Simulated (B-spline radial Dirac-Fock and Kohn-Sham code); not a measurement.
The computed values come from a B-spline atomic structure program: ΔSCF Dirac-Fock with Breit, self-energy and vacuum polarisation, finite nucleus, configuration average. Free atoms and ions in their tabulated ground configurations, energies from the vacuum level.

**Question.** Order these levels by binding energy, lowest first.
A. Al⁺ 2s
B. Ts 6s
C. Np²⁺ 5p3/2
D. Se³⁺ 3s
E. Se⁵⁺ 3d3/2
F. Ba⁷⁺ 4p3/2

**Answer.** E (135.3 eV), A (138.0 eV), B (221.5 eV), C (231.5 eV), D (281.3 eV), F (286.6 eV).

**Question.** Order these levels by binding energy, lowest first.
A. Sg 5p3/2
B. No 5p1/2
C. Cd⁶⁺ 3d5/2
D. Rb³⁺ 3p1/2
E. U²⁺ 5p1/2
F. Ir⁷⁺ 4d3/2

**Answer.** E (275.6 eV), D (295.1 eV), A (367.9 eV), B (409.6 eV), F (431.4 eV), C (514.9 eV).

**Question.** Order these levels by binding energy, lowest first.
A. Ac⁴⁺ 4p3/2
B. La²⁺ 3s
C. Db²⁺ 4d3/2
D. Np⁺ 4p3/2
E. Tm 3d5/2
F. Eu⁺ 3d3/2

**Answer.** A (974.5 eV), D (1104.5 eV), F (1171.1 eV), C (1314.8 eV), B (1395.4 eV), E (1468.4 eV).
